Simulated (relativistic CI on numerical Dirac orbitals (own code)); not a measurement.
# Energy levels of Hs91+

Calculated at this level of theory: Dirac-Coulomb-Breit CI, orbitals from a KLI potential per configuration, model QED, unscaled Slater integrals (own radial code, finite nucleus).

Configuration list (outside the closed core [Ne]): 3s2.3p5, 3s2.3p4.3d, 3s.3p6, 3s.3p5.3d, 3s.3p4.3d2, 3p6.3d, 3s2.3p4.4s, 3s2.3p3.3d.4p, 3s2.3p4.4p, 3s.3p4.3d.4s, 3p6.4s, 3s2.3p4.4d, 3s2.3p4.4f, 3s.3p5.4s, 3p6.4p, 3s.3p5.4p, 3p5.3d.4p, 3s.3p5.4d, 3s2.3p4.5s, 3s.3p5.4f, 3s2.3p3.4s.4p, 3s2.3p4.5p, 3s2.3p4.5d, 3s2.3p4.5f, 3s2.3p4.5g, 3s.3p4.4s2, 3s2.3p4.6s, 3s.3p5.5s, 3s2.3p3.3d2, 3s2.3p2.3d3, 3s.3p3.3d3, 3s2.3p2.3d2.4s, 3s2.3p2.3d2.4p, 3s2.3p2.3d2.4d, 3p5.3d2, 3p4.3d3, 3p4.3d2.4s, 3p4.3d2.4p, 3p4.3d2.4d, 3s2.3p3.3d.4s, 3s.3p3.3d2.4s, 3s2.3p2.3d.4s2, 3s2.3p2.3d.4s.4p, 3s2.3p2.3d.4s.4d, 3p5.3d.4s, 3p4.3d.4s2, 3p4.3d.4s.4p, 3p4.3d.4s.4d, 3s2.3p3.4s2, 3s.3p3.3d.4s2, 3s2.3p2.4s2.4p, 3s2.3p2.4s2.4d, 3s2.3p3.4p2, 3s2.3p2.3d.4p2, 3s.3p3.3d.4p2, 3s2.3p2.4s.4p2, 3s2.3p2.4p3, 3s2.3p2.4p2.4d. Double excitations out of closed p, d and f shells are left out; levels of such configurations are missing from the list, as are those of other unlisted configurations, and high levels can miss mixing partners. These lack a partner that the ground configuration has and come out too high: 3s2.3p4.4f, 3s.3p5.4p, 3s.3p5.4d, 3s2.3p4.5s, 3s.3p5.4f.

The lowest level is 3s2.3p5 2P°_3/2, with 100 % of that term; Hund's rules for 3s2.3p5 give 2P° with J = 3/2, in agreement.

| No. | Configuration | Term | J | E (10³ cm⁻¹) | % | Next component (%) | Lifetime (s) |
| --- | --- | --- | --- | --- | --- | --- | --- |
| 1 | 3s2.3p5 | 2P° | 3/2 | 0.0 | 100 |  |  |
| 2 | 3p4(1D).3d | 2D | 3/2 | 3127.4 | 34 | 33 4D | 1.31e-10 |
| 3 | 3p4(3P).3d | 4D | 5/2 | 3218.3 | 31 | 29 2F | 4.37e-11 |
| 4 | 3p4(3P).3d | 2F | 7/2 | 3226.9 | 38 | 30 2G | 4.79e-02 |
| 5 | 3p4(3P).3d | 4P | 1/2 | 3230.6 | 53 | 24 2P | 1.56e-11 |
| 6 | 3p4(1S).3d | 2D | 3/2 | 3509.4 | 65 | 18 4F | 8.33e-11 |
| 7 | 3p3(2P°).3d2(3F) | 4F° | 3/2 | 6452.4 | 27 | 25 2D° | 2.20e-11 |
| 8 | 3s2.3p3.3d2 | 2F° | 5/2 | 6539.4 | 25 | 22 4F° | 1.47e-11 |
| 9 | 3p3(2P°).3d2(3F) | 2G° | 7/2 | 6540.1 | 27 | 21 2F° | 3.07e-11 |
| 10 | 3p3(2P°).3d2(3F) | 4D° | 1/2 | 6550.4 | 48 | 29 2P° | 9.11e-12 |
| 11 | 3p4(1D).3d | 2F | 7/2 | 6776.0 | 49 | 41 4D | 2.06e-09 |
| 12 | 3p4(3P).3d | 4F | 9/2 | 6790.3 | 67 | 33 2G | 2.09e-09 |
| 13 | 3p3(2P°).3d2(1S) | 2P° | 3/2 | 6901.6 | 24 | 21 2D° | 1.55e-11 |
| 14 | 3p4(3P).3d | 2P | 1/2 | 6932.5 | 64 | 21 2S | 8.69e-13 |
| 15 | 3p4(1S).3d | 2D | 5/2 | 7187.7 | 57 | 21 4P | 2.56e-10 |
| 16 | 3p4(3P).3d | 2P | 3/2 | 7278.1 | 45 | 33 2D | 2.45e-13 |
| 17 | 3p4(3P).3d | 2D | 5/2 | 7329.2 | 64 | 19 4D | 1.74e-13 |
| 18 | 3p2(3P).3d3(2D) | 4F | 3/2 | 10002.7 | 32 | 26 2D | 6.82e-12 |
| 19 | 3p3(2P°).3d2(3F) | 4G° | 9/2 | 10046.1 | 33 | 17 2G° | 3.53e-11 |
| 20 | 3p3(2P°).3d2(3F) | 4F° | 7/2 | 10119.0 | 22 | 22 2F° | 2.93e-12 |
| 21 | 3p3(2P°).3d2(1G) | 2H° | 11/2 | 10273.3 | 43 | 30 4G° | 6.90e-11 |
| 22 | 3p3(2P°).3d2(3F) | 2F° | 5/2 | 10280.2 | 24 | 17 4D° | 5.70e-13 |
| 23 | 3p3(2P°).3d2(3F) | 4D° | 3/2 | 10280.3 | 34 | 20 2D° | 5.15e-13 |
| 24 | 3p3(2D°).3d2(3P) | 4P° | 1/2 | 10287.6 | 40 | 22 2S° | 5.48e-13 |
| 25 | 3p3(2P°).3d2(3P) | 4D° | 5/2 | 10293.4 | 27 | 18 4P° | 1.68e-12 |
| 26 | 3s2.3p3.3d2 | 2F° | 7/2 | 10353.1 | 32 | 29 2G° | 6.17e-13 |
| 27 | 3p3(2P°).3d2(3F) | 2G° | 7/2 | 10511.7 | 24 | 21 2F° | 2.17e-13 |
| 28 | 3p3(2P°).3d2(3P) | 2D° | 5/2 | 10514.5 | 26 | 20 4F° | 2.30e-13 |
| 29 | 3p3(2P°).3d2(3P) | 2P° | 3/2 | 10571.4 | 23 | 18 4P° | 2.14e-13 |
| 30 | 3p3(2P°).3d2(1G) | 2G° | 9/2 | 10575.2 | 39 | 25 2H° | 2.00e-13 |
| 31 | 3p3(2P°).3d2(3P) | 2D° | 3/2 | 10693.2 | 27 | 24 4F° | 2.88e-13 |
| 32 | 3p3(2P°).3d2(1G) | 2F° | 5/2 | 10762.0 | 47 | 22 2D° | 2.89e-13 |
| 33 | 3p3(2P°).3d2(3P) | 2P° | 1/2 | 10807.1 | 49 | 35 4D° | 2.92e-13 |
| 34 | 3p2(1S).3d3(4F) | 4F | 5/2 | 13678.7 | 33 | 18 6G | 3.44e-13 |
| 35 | 3p2(1S).3d3(4P) | 4P | 3/2 | 13759.9 | 19 | 18 4F | 3.29e-13 |
| 36 | 3p2(1S).3d3(2H) | 2H | 9/2 | 13784.5 | 28 | 23 2G | 3.21e-13 |
| 37 | 3p2(1S).3d3(2G) | 2G | 7/2 | 13810.3 | 26 | 18 2F | 3.19e-13 |
| 38 | 3p2(1S).3d3(4P) | 4P | 1/2 | 13833.3 | 31 | 24 2P | 3.20e-13 |
| 39 | 3p3(2P°).3d2(3F) | 4G° | 11/2 | 13842.2 | 45 | 24 2H° | 6.08e-13 |
| 40 | 3p3(2P°).3d2(1D) | 2D° | 5/2 | 13986.5 | 31 | 22 2F° | 4.00e-13 |
| 41 | 3p3(2P°).3d2(1D) | 2F° | 7/2 | 14018.1 | 32 | 30 4D° | 4.75e-13 |
| 42 | 3p3(2P°).3d2(3F) | 4F° | 9/2 | 14060.1 | 42 | 27 2G° | 2.02e-13 |
| 43 | 3p2(1S).3d3(2D) | 2D | 5/2 | 14194.9 | 26 | 20 2F | 3.07e-13 |
| 44 | 3p3(2P°).3d2(1D) | 2P° | 1/2 | 14245.9 | 48 | 19 4D° | 1.69e-13 |
| 45 | 3p3(2P°).3d2(3F) | 2F° | 7/2 | 14435.3 | 35 | 25 4D° | 1.21e-13 |
| 46 | 3p3(2P°).3d2(3F) | 2D° | 5/2 | 14480.2 | 32 | 22 2F° | 1.82e-13 |
| 47 | 3p3(2P°).3d2(1S) | 2P° | 3/2 | 14488.0 | 33 | 22 2D° | 2.96e-13 |
| 48 | 3p3(2P°).3d2(1S) | 2P° | 3/2 | 14647.7 | 33 | 27 2D° | 1.07e-13 |
| 49 | 3p2(1S).3d3(4F) | 4F | 7/2 | 17466.4 | 26 | 13 4G | 1.76e-13 |
| 50 | 3p2(1S).3d3(4F) | 4F | 9/2 | 17525.4 | 22 | 18 2H | 1.75e-13 |
| 51 | 3p2(3P).3d3(2D) | 4F | 3/2 | 17626.5 | 23 | 19 2D | 1.62e-13 |
| 52 | 3p2(1S).3d3(2H) | 2H | 11/2 | 17637.2 | 39 | 18 4G | 1.72e-13 |
| 53 | 3p2(1S).3d3(4P) | 4P | 5/2 | 17661.2 | 23 | 19 2D | 1.72e-13 |
| 54 | 3p2(1S).3d3(2P) | 2P | 1/2 | 17663.1 | 27 | 27 4P | 1.62e-13 |
| 55 | 3p2(1S).3d3(2F) | 2F | 7/2 | 17786.5 | 31 | 22 2G | 1.59e-13 |
| 56 | 3p2(1S).3d3(2F) | 2F | 5/2 | 17818.8 | 27 | 20 2D | 1.56e-13 |
| 57 | 3p2(1S).3d3(2D) | 2D | 3/2 | 18123.7 | 39 | 29 4F | 1.45e-13 |
| 58 | 3s2.3p5 | 2P° | 1/2 | 19310.4 | 99 |  | 4.14e-12 |
| 59 | 3p2(1S).3d3(4F) | 4F | 9/2 | 21335.6 | 26 | 23 2G | 1.18e-13 |
| 60 | 3p2(1S).3d3(2D) | 2D | 3/2 | 21548.9 | 23 | 21 2P | 1.08e-13 |
| 61 | 3p2(1S).3d3(2D) | 2D | 5/2 | 21685.3 | 25 | 18 2F | 1.08e-13 |
| 62 | 3s.3p6 | 2S | 1/2 | 22124.1 | 47 | 23 3s2.3p4.3d 4D | 4.08e-14 |
| 63 | 3p4(3P).3d | 4D | 1/2 | 22320.0 | 57 | 21 3s.3p6 2S | 7.96e-14 |
| 64 | 3p4(3P).3d | 4F | 3/2 | 22406.4 | 37 | 29 4D | 4.65e-12 |
| 65 | 3p4(1D).3d | 2G | 7/2 | 22478.5 | 60 | 24 2F | 9.34e-12 |
| 66 | 3p4(3P).3d | 4F | 5/2 | 22481.5 | 51 | 37 2F | 3.58e-13 |
| 67 | 3p4(3P).3d | 2D | 5/2 | 22939.6 | 40 | 33 2F | 9.94e-15 |
| 68 | 3p4(1D).3d | 2D | 3/2 | 22998.2 | 34 | 33 2P | 9.68e-15 |
| 69 | 3p4(1D).3d | 2P | 1/2 | 23198.2 | 30 | 30 3s.3p6 2S | 3.80e-15 |
| 70 | 3s.3p5.3d | 4P° | 1/2 | 25078.6 | 73 | 9 3s2.3p3.3d2 4P° | 4.16e-14 |

Energies count from the lowest computed level; ° marks odd parity; lifetimes are radiative, by E1, M1, E2, M2, E3 decay to levels of this space only. Percentages are summed over parent terms; the parents shown are those of the largest component, closed shells are left out there.

The mean weight of the leading LS term, summed over parents, in these 70 levels is 39 %, and that of the leading jj configuration (from the same eigenvectors) 98 %, so jj coupling describes them better and the LS labels are nominal.

At this charge energies of transitions that change n are usually good to better than 1 %, and those within a shell (Δn = 0) to a few per cent.

LS names give the leading component of a level, which can be under half, so a name can repeat, a term be missing and a line seem to break the LS rules.

The run behind this took 14 s on one thread of Arm Neoverse V1. The host was shared with other jobs, which can slow a run.
